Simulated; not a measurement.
Cr15+, 9 electrons, occupied as [He] 2s1 2p6 (not the ground configuration). All-electron calculation, scalar-relativistic Kohn-Sham, PBE, spin-polarised, spherical densities, point nucleus; open shells are filled with parallel spins first. Program: a radial shooting solver on a logarithmic mesh with Libxc functionals.

Unscreened Slater integrals over Kohn-Sham orbitals (eV). They are taken over the spin-up orbitals. Empty in this configuration: 3s.

integral,value
"F0(2p,2p)",99.219
"F2(2p,2p)",46.985
"F0(2p,2s)",91.458
"G1(2p,2s)",52.779
"F0(2p,1s)",135.73
"G1(2p,1s)",23.130
"F0(2p,3s)",45.054
"G1(2p,3s)",4.6529
"F0(2s,2s)",86.457
"F0(2s,1s)",121.35
"G0(2s,1s)",11.226
"F0(2s,3s)",44.150
"G0(2s,3s)",3.6744
"F0(1s,1s)",403.45
"F0(1s,3s)",51.286
"G0(1s,3s)",2.4128
"F0(3s,3s)",34.408

The run behind this took 0.12 s on one thread (processor not recorded).
